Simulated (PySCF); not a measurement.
# Electronic absorption of C3H4O2SSi

C3H4O2SSi.
SMILES: `O=C[Si@@H]1CC(=S)O1`

The calculation used TDDFT B3LYP/def2-SVPD, vertical, gas phase, core orbitals frozen in the response (PySCF). One conformer (not necessarily the lowest) at the GFN2-xTB geometry, without solvent, vibrations or thermal averaging. Torsions of this conformer, `[O:1]=[CH:2][Si@@H:3]1[CH2:4][C:5](=[S:6])[O:7]1`: O1–C2–Si3–C4 -127°.

**Question.** What does the calculation give for the low-lying excited states?

**Answer.** 

| state | E (eV) | E (kJ/mol) | λ (nm) | f | main configurations (H = HOMO, L = LUMO) |
| --- | --- | --- | --- | --- | --- |
| S1 | 3.03 | 292 | 409.4 | 0.0059 | H-1→L (72%), H-2→L (16%), H→L (9%) |
| S2 | 3.17 | 306 | 391.0 | 0.023 | H→L+1 (46%), H→L (45%) |
| S3 | 3.30 | 318 | 375.7 | 0.034 | H→L+1 (53%), H→L (44%) |
| S4 | 4.19 | 405 | 295.6 | 0.0029 | H-2→L (80%), H-1→L (19%) |
| S5 | 4.91 | 473 | 252.7 | 0.023 | H-1→L+1 (84%), H-2→L+1 (11%) |
| S6 | 5.20 | 502 | 238.4 | 0.0027 | H→L+2 (78%), H-2→L+1 (19%) |
| S7 | 5.71 | 551 | 217.1 | 0.243 | H-2→L+1 (32%), H-1→L+2 (27%), H→L+3 (9%) |
| S8 | 5.77 | 557 | 214.9 | 0.031 | H-1→L+2 (56%), H→L+3 (24%) |

Triplets, Tamm–Dancoff:

```json
{"state": "T1", "E (eV)": "2.37", "λ (nm)": "523.1", "main configurations (H = HOMO, L = LUMO)": "H-1→L (73%), H-2→L (22%)"}
{"state": "T2", "E (eV)": "2.83", "λ (nm)": "437.5", "main configurations (H = HOMO, L = LUMO)": "H→L+1 (76%), H→L (23%)"}
{"state": "T3", "E (eV)": "3.00", "λ (nm)": "412.6", "main configurations (H = HOMO, L = LUMO)": "H→L (74%), H→L+1 (24%)"}
```

The lowest singlet lies at 3.03 eV (409 nm, visible) and is weak; its leading configuration is HOMO-1→LUMO (72%). The most intense listed level is S7 at 5.71 eV (217 nm, f = 0.243), 2.68 eV above S1. Löwdin shares by element: HOMO sulfur 74%, carbon 18% or more, oxygen 4% or more; LUMO carbon 36% or more, oxygen 32% or more, silicon 14%, hydrogen 5% or more. Of the 8 states listed, 5 reach f = 0.01 and none stays under 0.0005. Orbital energies (eV): HOMO-3 -9.57, HOMO-2 -7.92, HOMO-1 -7.50, HOMO -6.59, LUMO -2.89, LUMO+1 -1.97, LUMO+2 -0.67. The oscillator strengths of these states sum to 0.365; summed over the whole spectrum of an exact calculation they would give the number of electrons, 68 (Thomas–Reiche–Kuhn). 2 computed singlets (S1 to S2) lie in the visible range (380 to 750 nm), the largest f among them at 391 nm, f = 0.023; light of that wavelength is violet, and its complementary colour is yellow-green; a Tamm–Dancoff triplet lies at 523 nm, without intensity as long as spin–orbit coupling is left out. Only the lowest 8 singlets were computed, as vertical energies without vibronic structure.

Timing: the TDDFT B3LYP/def2-SVPD run behind this (11 atoms in its input) took 84 s of wall time on one thread of Intel Xeon at 2.5 GHz, with a peak memory of 0.75 GiB. The host was shared, so the time is rough.
